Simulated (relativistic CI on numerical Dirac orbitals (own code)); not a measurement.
## Radial parameters of Md23+

Method of calculation: Dirac-Coulomb-Breit CI, orbitals from a KLI potential per configuration, a model potential for QED, unscaled Slater integrals (own radial code, finite nucleus).

Slater integrals F^k, G^k are unscaled and averaged over j, outside the closed core [Kr] 4d10 4f14; ζ comes from projecting the Hamiltonian with its Breit term on Σ l·s of the shell.

- 5s2.5p6.5d9.5f: ζ(5d) = 58024, F^2(5d,5f) = 144110, F^4(5d,5f) = 98068, G^1(5d,5f) = 178610, G^3(5d,5f) = 114220, G^5(5d,5f) = 83241, ζ(5f) = 8750.9 cm⁻¹; <r>(5d) = 0.6692, <r^2>(5d) = 0.5036, <r>(5f) = 0.747, <r^2>(5f) = 0.6327 (bohr units).
- 5s2.5p6.5d9.6s: ζ(5d) = 58401, G^2(5d,6s) = 39713 cm⁻¹; <r>(5d) = 0.6678, <r^2>(5d) = 0.5015, <r>(6s) = 0.9756, <r^2>(6s) = 1.055 (bohr units).
- 5s2.5p6.5d9.5g: ζ(5d) = 58252, F^2(5d,5g) = 129490, F^4(5d,5g) = 85125, G^2(5d,5g) = 112490, G^4(5d,5g) = 79292, G^6(5d,5g) = 60026, ζ(5g) = 169.2 cm⁻¹; <r>(5d) = 0.6685, <r^2>(5d) = 0.5026, <r>(5g) = 0.8759, <r^2>(5g) = 0.8673 (bohr units).

Averages of the first 9 configurations, taken without configuration mixing, which lowers the lowest level and can move excited configurations by several eV; other configurations of the list can lie among them:

```csv
Configuration,Parity,States,Average energy above the lowest level (eV)
5s2.5p6.5d10,even,1,0.0
5s2.5p6.5d9.5f,odd,140,161.9
5s2.5p6.5d9.6s,even,20,152.8
5s2.5p6.5d9.5g,even,180,312.1
5s2.5p5.5d10.5f,even,84,347.0
5s2.5p6.5d9.6p,odd,60,215.8
5s2.5p6.5d9.6d,even,100,288.1
5s2.5p5.5d10.5g,odd,108,497.7
5s.5p6.5d10.5f,odd,28,509.6
```

The calculation behind this took 1.1 s on one thread of Intel Xeon Platinum 8375C (Ice Lake). The host was shared with other jobs, which can slow a run.
